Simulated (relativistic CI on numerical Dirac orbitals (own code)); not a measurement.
Electric-dipole transitions in Es87+

Method of calculation: Dirac-Coulomb-Breit CI, orbitals from a KLI potential per configuration, a model potential for QED, unscaled Slater integrals (own radial code, finite nucleus).

CI space (outside the closed core [Ne]): 3s2, 3s.3p, 3p2, 3s.3d, 3d2, 3p.3d, 3p.4s, 3s.4s, 3d.4s, 3s.4p, 3s.4d, 3s.4f, 3s.5s, 3s.5p, 4s2, 3s.5d. Levels of other configurations are missing.

| λ vac (Å) | Lower | Upper | A (s⁻¹) | E lower (Ry) | E upper (Ry) |
| --- | --- | --- | --- | --- | --- |
| 1.6972 | 3s.3p 3P°_1 [3] | 3s.4d 3D_2 [45] | 2.80e+14 | 18.715 | 555.649 |
| 2.0984 | 3s.3p 3P°_2 [5] | 3s.4d 3D_3 [46] | 4.26e+14 | 131.267 | 565.542 |
| 2.1169 | 3s.3p 1P°_1 [6] | 3s.4d 1D_2 [47] | 3.80e+14 | 135.255 | 565.736 |
| 2.1772 | 3p2 1D_2 [7] | 3s.4f 3F°_3 [49] | 2.95e+14 | 151.761 | 570.306 |
| 2.1902 | 3s.3d 3D_1 [9] | 3s.4f 3F°_2 [48] | 7.66e+14 | 153.943 | 570.006 |
| 2.2010 | 3s.3d 3D_2 [10] | 3s.4f 3F°_3 [49] | 5.60e+14 | 156.275 | 570.306 |
| 2.2944 | 3s.3d 3D_3 [13] | 3s.4f 3F°_4 [50] | 8.71e+14 | 177.148 | 574.324 |
| 2.3011 | 3s.3d 1D_2 [14] | 3s.4f 1F°_3 [51] | 8.28e+14 | 178.944 | 574.959 |
| 2.5246 | 3s.3p 3P°_2 [5] | 3s.4s 3S_1 [36] | 2.06e+14 | 131.267 | 492.227 |
| 6.6245 | 3s.3p 3P°_1 [3] | 3s.3d 3D_2 [10] | 5.64e+13 | 18.715 | 156.275 |
| 6.6262 | 3p.3d 3F°_2 [11] | 3d2 3F_2 [23] | 2.61e+13 | 171.922 | 309.446 |
| 6.6499 | 3s.3p 3P°_0 [2] | 3s.3d 3D_1 [9] | 2.10e+13 | 16.908 | 153.943 |
| 6.6810 | 3s.3p 3P°_2 [5] | 3p2 3P_2 [17] | 3.44e+13 | 131.267 | 267.663 |
| 6.6918 | 3p2 1D_2 [7] | 3p.3d 3D°_2 [19] | 2.85e+13 | 151.761 | 287.938 |
| 6.6964 | 3p2 3P_0 [4] | 3p.3d 3D°_1 [12] | 3.41e+13 | 39.932 | 176.016 |
| 6.7050 | 3p.3d 3F°_3 [16] | 3d2 1G_4 [31] | 2.36e+13 | 197.832 | 333.741 |
| 6.7374 | 3s2 1S_0 [1] | 3s.3p 1P°_1 [6] | 4.62e+13 | 0.000 | 135.255 |
| 6.8621 | 3s.3d 3D_3 [13] | 3p.3d 3F°_4 [24] | 3.23e+13 | 177.148 | 309.946 |
| 6.8688 | 3s.3d 3D_2 [10] | 3p.3d 3F°_3 [20] | 5.54e+13 | 156.275 | 288.942 |
| 6.8822 | 3s.3p 1P°_1 [6] | 3p2 3P_2 [17] | 3.34e+13 | 135.255 | 267.663 |

Terms are leading LS components. Brackets give the number of a level in order of energy, since labels repeat. The list gives strong lines, with weight on those to low levels, without lines whose two gauges differ by over a factor of 2.5. Levels whose partners in the same complex of configurations lie outside the list can be far off, and so can their lines. Rates are taken at the computed energies, electric ones in the length gauge.

At this charge energies of transitions that change n are usually good to better than 1 %, and those within a shell (Δn = 0) to a few per cent.

LS names give the leading component of a level, which can be under half, so a name can repeat, a term be missing and a line seem to break the LS rules.

The run behind this needed 1.5 s of wall time on one thread (processor not recorded).
